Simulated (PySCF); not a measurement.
**Computed properties of diphosphane (H4P2), SMILES PP**

diphosphane (H4P2), SMILES PP. The structure is a stationary point at B3LYP-D3(BJ)/def2-TZVP. The values are those of the anti (trans) conformer alone; its inversion centre makes the dipole moment zero, while a gauche conformer is polar. All values are computed for the isolated molecule unless a solvent is named; none is compared with measurement here.

**Structure.** The optimised structure has C2h symmetry. All 12 harmonic modes at B3LYP-D3(BJ)/def2-TZVP (PySCF) are real, so it is a minimum.

**Vibrations.** The strongest infrared lines (harmonic, unscaled, degenerate partners summed) lie at 2385 cm⁻¹ (105 km/mol, H 97 %), 2375 cm⁻¹ (81 km/mol, H 97 %), 1107 cm⁻¹ (20 km/mol, H 97 %). The softest mode is at 86 cm⁻¹ and the zero-point energy is 21.8 kcal/mol.

**Electronic structure.** ωB97X/def2-TZVPD (PySCF) places the frontier levels at -9.14 and 1.48 eV, a gap of 10.62 eV, and gives a dipole moment of 0.00 D and a mean polarisability of 58.5 bohr³. PBE/def2-TZVPD (PySCF) at the same geometry gives -5.87 and -1.27 eV, so its gap is 6.02 eV narrower. An orbital gap is neither the optical nor the fundamental gap.

**Excitations.** TDA-M06-2X/def2-TZVPD (PySCF) has S1 at 5.54 eV (224 nm, f = 0.253, bright); the most intense of the 10 singlets computed lies at 8.21 eV (f = 0.59). T1 (TDA) is at 4.42 eV, 1.1 eV under S1. TDA-PBE/def2-TZVPD (PySCF) orders the states differently: its S1 at 5.18 eV is a dark state, and the bright one lies at 5.28 eV. No vertical singlet excitation falls in the visible range (under 3.1 eV).

**NMR.** GIAO shifts at PBE0/pcSseg-2 (PySCF) (non-relativistic, atoms alike by connectivity averaged): ¹H at 2.7 ppm against TMS.
